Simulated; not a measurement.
# Nudged elastic band run: CH2OSeSi

input.yaml

```yaml
crystal:
  periodic: [false, false, false]
  atoms:
    - { symbol: O, position_ang: [0.488506, -2.124382, 0.683603] }
    - { symbol: C, position_ang: [0.121085, -1.079636, 0.258918] }
    - { symbol: Si, position_ang: [0.075787, 0.743596, -0.100002] }
    - { symbol: Se, position_ang: [-1.587297, -0.558936, -0.931768] }
    - { symbol: H, position_ang: [1.135638, 1.290784, -1.012866] }
    - { symbol: H, position_ang: [-0.191619, 1.664675, 1.055916] }
magnetization:
  spin_polarized: true
basis:
  gaussian: { orbitals: def2-SVP }
hamiltonian:
  xc: pbe
  dispersion: d4
neb:
  order_check: false
  images: 5
  f_tol: 0.05
  max_iterations: 60
  final_atoms:
    - { symbol: O, position_ang: [0.4730792, -2.22226496, 0.91779565] }
    - { symbol: C, position_ang: [0.28747122, -1.08417334, 0.82525029] }
    - { symbol: Si, position_ang: [0.43076763, 0.77931075, 0.51364296] }
    - { symbol: Se, position_ang: [-0.81404986, 0.53853893, -1.47844503] }
    - { symbol: H, position_ang: [0.36404999, 0.86443403, -2.32487271] }
    - { symbol: H, position_ang: [-0.69921819, 1.0602556, 1.50042984] }
  initial_path:
    images:
      - { positions_ang: [[0.488506, -2.124382, 0.683603], [0.121085, -1.079636, 0.258918], [0.075787, 0.743596, -0.100002], [-1.587297, -0.558936, -0.931768], [1.135638, 1.290784, -1.012866], [-0.191619, 1.664675, 1.055916]] }
      - { positions_ang: [[0.45418715, -2.14925702, 0.74472176], [0.10593945, -1.08433987, 0.27181169], [0.14578541, 0.7641681, -0.00537771], [-1.34435336, -0.40181821, -0.99765581], [0.92226265, 1.19951822, -1.20905541], [-0.2417213, 1.60782977, 1.14935647]] }
      - { positions_ang: [[0.41986831, -2.17413203, 0.80584053], [0.0907939, -1.08904374, 0.28470538], [0.21578381, 0.78474021, 0.08924659], [-1.10140972, -0.24470041, -1.06354361], [0.70888729, 1.10825244, -1.40524482], [-0.2918236, 1.55098453, 1.24279693]] }
      - { positions_ang: [[0.38554946, -2.19900705, 0.86695929], [0.07564835, -1.09374761, 0.29759907], [0.28578222, 0.80531231, 0.18387088], [-0.85846607, -0.08758262, -1.12943142], [0.49551194, 1.01698666, -1.60143423], [-0.3419259, 1.4941393, 1.3362374]] }
      - { positions_ang: [[0.41472604, -2.20675969, 0.88390475], [0.14625597, -1.09055619, 0.47348281], [0.33411069, 0.79664513, 0.29379491], [-0.84366067, 0.12112457, -1.24576929], [0.45169129, 0.96613578, -1.84258039], [-0.46102333, 1.3495114, 1.39096821]] }
      - { positions_ang: [[0.44390262, -2.21451233, 0.9008502], [0.2168636, -1.08736477, 0.64936655], [0.38243916, 0.78797794, 0.40371893], [-0.82885526, 0.32983175, -1.36210716], [0.40787064, 0.91528491, -2.08372655], [-0.58012076, 1.2048835, 1.44569903]] }
      - { positions_ang: [[0.4730792, -2.22226496, 0.91779565], [0.28747122, -1.08417334, 0.82525029], [0.43076763, 0.77931075, 0.51364296], [-0.81404986, 0.53853893, -1.47844503], [0.36404999, 0.86443403, -2.32487271], [-0.69921819, 1.0602556, 1.50042984]] }
```

Launched with:

```bash
$ dft run input.yaml --threads 2 --pin off --max-ram 3072MiB --backend cpu --events-out ev --progress --plain --runs-dir out
```

Output, in part (warnings, iteration lines, the closing report on the highest movable image, with atoms numbered from 0):

```
NEB end point (image 0): max|allowed force component| = 6.199e-3 eV/Å (the criterion of neb.relax_end_points is 1.000e-2)
NEB end point (image 6): max|allowed force component| = 8.062e-3 eV/Å (the criterion of neb.relax_end_points is 1.000e-2)
NEB iter   1: max|band force component| = 8.201e0 eV/Å  barrier→ = 5.5849 eV  barrier← = 5.4090 eV  Δτ_max = 0.2000 Å  (403 SCF iters)
NEB iter   2: max|band force component| = 3.239e0 eV/Å  barrier→ = 2.7087 eV  barrier← = 2.5328 eV  Δτ_max = 0.2000 Å  (193 SCF iters)
NEB iter   3: max|band force component| = 1.122e0 eV/Å  barrier→ = 1.7216 eV  barrier← = 1.5457 eV  Δτ_max = 0.1661 Å  (177 SCF iters)
NEB iter   4: max|band force component| = 1.678e0 eV/Å  barrier→ = 1.5262 eV  barrier← = 1.3503 eV  Δτ_max = 0.0785 Å  (172 SCF iters)
NEB iter   5: max|band force component| = 5.883e-1 eV/Å  barrier→ = 1.4813 eV  barrier← = 1.3054 eV  Δτ_max = 0.0886 Å  (168 SCF iters)
NEB iter   6: max|band force component| = 5.133e-1 eV/Å  barrier→ = 1.4525 eV  barrier← = 1.2766 eV  Δτ_max = 0.1533 Å  (169 SCF iters)
NEB iter   7: max|band force component| = 1.233e0 eV/Å  barrier→ = 1.4188 eV  barrier← = 1.2429 eV  Δτ_max = 0.0788 Å  (170 SCF iters)
NEB iter   8: max|band force component| = 6.590e-1 eV/Å  barrier→ = 1.4149 eV  barrier← = 1.2390 eV  Δτ_max = 0.1128 Å  (171 SCF iters)
NEB iter   9: max|band force component| = 4.405e-1 eV/Å  barrier→ = 1.4419 eV  barrier← = 1.2660 eV  CI = image 3  Δτ_max = 0.0784 Å  (170 SCF iters)
NEB iter  10: max|band force component| = 3.532e-1 eV/Å  barrier→ = 1.4729 eV  barrier← = 1.2970 eV  CI = image 3  Δτ_max = 0.0932 Å  (170 SCF iters)
NEB iter  11: max|band force component| = 3.826e-1 eV/Å  barrier→ = 1.4744 eV  barrier← = 1.2985 eV  CI = image 3  Δτ_max = 0.0288 Å  (166 SCF iters)
NEB iter  12: max|band force component| = 1.061e-1 eV/Å  barrier→ = 1.4638 eV  barrier← = 1.2879 eV  CI = image 3  Δτ_max = 0.0100 Å  (170 SCF iters)
NEB iter  13: max|band force component| = 3.863e-2 eV/Å  barrier→ = 1.4634 eV  barrier← = 1.2875 eV  CI = image 3  Δτ_max = 0.0000 Å  (349 SCF iters)
Total energy: -76312.13249887 eV, -2804.4191431123 hartree
Atom 0 at     0.250849    -2.019190     0.771419 Å, force    -0.006251     0.011424    -0.010857 eV/Å
Atom 1 at     0.164040    -0.973124     0.206010 Å, force     0.005242    -0.038993     0.012086 eV/Å
Atom 2 at     0.679828     0.883382     0.316131 Å, force    -0.010172     0.009655    -0.008598 eV/Å
Atom 3 at    -0.966956    -0.404241    -1.367765 Å, force     0.008748     0.006180     0.013079 eV/Å
Atom 4 at     0.289840     0.992623    -1.231843 Å, force     0.001873     0.007547    -0.005162 eV/Å
Atom 5 at    -0.375501     1.456651     1.259848 Å, force     0.000560     0.004187    -0.000547 eV/Å
Dipole moment:     0.079930     0.367149    -0.013589 e Å
```

The run converged. A vibrational analysis at the climbing image gives one clearly imaginary mode, 645i cm⁻¹: a first-order saddle point. The orbitals stay closed-shell, which can raise the energy where a bond breaks towards radicals; this wasn't checked here.

Final band (atoms are numbered from 1 in the order of the input):

```csv
image,path coordinate (Å),energy (eV),C2–Se4 (Å),Si3–H5 (Å),Se4–H5 (Å)
0,0.00,0.00,2.15,1.50,3.29
1,0.53,0.30,1.99,1.48,2.93
2,1.06,1.04,1.91,1.49,2.44
3,1.60,1.46,2.02,1.60,1.88
4,2.20,1.21,2.39,2.04,1.52
5,2.81,0.48,2.66,2.49,1.47
6,3.42,0.18,3.03,2.84,1.49
```

The run took 110 s on 2 threads of Intel(R) Xeon(R) CPU @ 2.60GHz (Ice Lake), with other jobs on the host, peak memory 0.22 GiB.
